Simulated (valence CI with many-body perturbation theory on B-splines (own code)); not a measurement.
The numbers below are computed, except where a source is named.
# Bh³⁴⁺: what the settings do

Level of theory: configuration interaction combined with many-body perturbation theory (CI+MBPT): five valence electrons over a frozen Dirac-Fock core [Xe] 4f14, a basis of 6 s, 6 p, 5 d, 5 f, 1 g functions for each j, with the one-electron correlation potential Σ1 (screened to all orders), the two-electron term Σ2, the three-electron term Σ3, Breit, model QED; selected single and double excitations, second order for the rest, scaled by the run's own slope (own B-spline code, finite nucleus).

No measured spectrum was set against this ion. As an estimate, large intervals hold to a few tenths of a per cent, small ones and those within an open d or f shell to about a per cent. Only levels of the ground parity were solved; by the run's estimate the other parity begins above the list, which can be wrong where configurations are misplaced.

The reference run has the lowest level (5d3/2^4 5d5/2) J=5/2 and an ionisation energy of 1127.31 eV. Its largest variational space holds 10000 state functions.

Levels are named by their leading jj configuration (3d3/2^4 stands for four electrons in 3d with j = 3/2), which in mixed levels can hold well under half, so a name can repeat and another be missing. Letters in brackets count levels of one name in rising energy.

Changed runs:
A. correlating orbitals by l 3 3 3 3 1 → 4 4 3 0 0; orbitals per symmetry with explicit Σ2 and valence Breit (the others get mean screening factors) 5 → 2
B. Davidson tolerance 2e-05 → 0.0003
C. three-electron term on → off
D. correlating orbitals by l 3 3 3 3 1 → 0 0 0 0 0 (bad on purpose)

Excitation energies of the reference run in cm⁻¹, and shifts in cm⁻¹:

```
                      Level  Reference      A     B       C      D
(5d3/2^3 5d5/2^2) J=5/2 [a]     203469   -531     0    -517   -701
(5d3/2^3 5d5/2^2) J=7/2 [a]     231269   +383     0     +79   +267
(5d3/2^3 5d5/2^2) J=3/2 [a]     234971   +347     0    +259   +252
   (5d3/2^3 5d5/2^2) J=11/2     238431   +376     0    -5.1   +275
    (5d3/2^3 5d5/2^2) J=9/2     248774   +864     0    +250   +777
(5d3/2^3 5d5/2^2) J=5/2 [b]     256827  +1275     0    +538  +1210
    (5d3/2^3 5d5/2^2) J=1/2     265813  +1453     0    +791  +1398
(5d3/2^3 5d5/2^2) J=7/2 [b]     266752  +1388  -0.1    +848  +1333
(5d3/2^3 5d5/2^2) J=3/2 [b]     308818  +2065     0   +1426  +2121
(5d3/2^2 5d5/2^3) J=5/2 [a]     432106   -401     0    -230   -658
(5d3/2^2 5d5/2^3) J=7/2 [a]     453885   +338     0    +115   +107
   (5d3/2^2 5d5/2^3) J=11/2     458598   +310     0     -23    +89
     Ionisation energy (eV)    1127.31  -0.11     0  +0.014  -0.17
```

Cost: 5 timed runs behind this took 43 to 83 s of wall time each (median 76 s), on one thread of Arm Neoverse V2. The hosts were shared with other jobs, which can slow a run.
